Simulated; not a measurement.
Pu60+, configuration [Ar] 3d10 4s2 4p4 (the NIST ground configuration).

Calculated with a radial shooting solver on a logarithmic mesh with Libxc functionals: scalar-relativistic Kohn-Sham, SCAN, spin-polarised, spherical densities, finite nucleus; open shells are filled with parallel spins first (spin-orbit coupling, left out, can overturn this in heavy ions); meta-GGA in the generalised Kohn-Sham scheme; Fermi nuclear charge, rms radius 5.8948 fm.

Energy parts (hartree):
part                       energy
total                 -26572.4808
kinetic                32010.0478
electron-nucleus      -62690.7443
Hartree                 4456.8585
exchange-correlation    -348.6429

Orbitals (lengths in bohr, moments of r in powers of bohr; r(max) is where P^2 peaks; r(90%) holds 90 % of the orbital's charge):
orbital  occ.  eigenvalue (hartree)  r(90%)    r(max)  <1/r>
1s up       1             -4626.328  0.0245  0.007815  127.4
1s down     1             -4626.215  0.0245  0.007815  127.4
2s up       1             -979.2205  0.0866   0.04666  30.13
2s down     1             -979.1458  0.0866   0.04667  30.13
2p up       3             -830.6494  0.0849   0.04011  24.87
2p down     3             -830.5380  0.0849   0.04012  24.87
3s up       1             -340.9557   0.207    0.1313  11.28
3s down     1             -340.8676   0.207    0.1313  11.27
3p up       3             -299.2750   0.216    0.1341  9.813
3p down     3             -299.1670   0.216    0.1341  9.811
3d up       5             -265.5625   0.202    0.1094  9.069
3d down     5             -265.4328   0.202    0.1094  9.070
4s up       1             -164.8762   0.396    0.2774  5.470
4s down     1             -164.2549   0.396    0.2771  5.473
4p up       3             -149.3041   0.417    0.2911  4.928
4p down     1             -148.6938   0.418    0.2913  4.928

The highest occupied level is 4p down at -4046.2 eV. The density falls to 0.001 e/bohr^3 at r = 0.76 bohr. The electron density at the nucleus is 8.031e+06 e/bohr^3 (large components only).

Timing: the run behind this took 0.18 s of wall time on one thread (processor not recorded).
